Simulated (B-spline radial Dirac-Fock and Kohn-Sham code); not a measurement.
# Photoabsorption cross section of Cm³⁺ by shell

System: Cm³⁺, configuration [Rn] 5f6 7p1 (not the ground configuration).

Method: independent-particle photoionisation in a Dirac-Hartree-Slater potential with a Latter tail, all multipoles, thresholds from Dirac-Fock ΔSCF. Computed with a radial finite-basis atomic code.

Computed thresholds (eV): K 128273.6, L1 24576.4, L2 23696.5, L3 19014.3, M1 6390.3, M2 5991.6, M3 4891.7, M4 4271.8, M5 4056.9, N1 1736.3, N2 1553.7, N3 1258.2, N4 969.0, N5 915.5, N6 532.9, N7 519.0, O1 433.8, O2 358.6, O3 286.0, O4 172.7, O5 161.7, O6 44.02, O7 42.57, P1 96.32, P2 71.00, P3 57.39, Q2 22.35, Q3 20.42.

```csv
photon energy (eV),total (b),K (%),L (%),M (%),N (%),O (%),P (%),Q (%)
53.5,1.296e+07,–,–,–,–,99.4,–,0.6
100,8.904e+06,–,–,–,–,89.9,9.9,0.2
111,6.396e+06,–,–,–,–,89.2,10.6,0.2
132,3.107e+06,–,–,–,–,85.3,14.4,0.3
169,1.999e+06,–,–,–,–,86.4,13.3,0.3
1650,1.296e+06,–,–,–,87.3,12.0,0.7,0.0
2190,728200,–,–,–,86.3,12.8,0.8,0.0
2984.4,367500,–,–,–,84.9,14.0,1.0,0.0
4000,187900,–,–,–,83.7,15.0,1.2,0.0
5414.7,337600,–,–,72.9,22.3,4.4,0.4,0.0
64700,2464,–,74.9,18.6,5.1,1.3,0.2,0.0
80000,1400,–,75.0,18.5,5.0,1.3,0.2,0.0
100000,770.1,–,75.0,18.4,5.0,1.3,0.2,0.0
103000,711.4,–,75.0,18.4,5.0,1.3,0.2,0.0
```
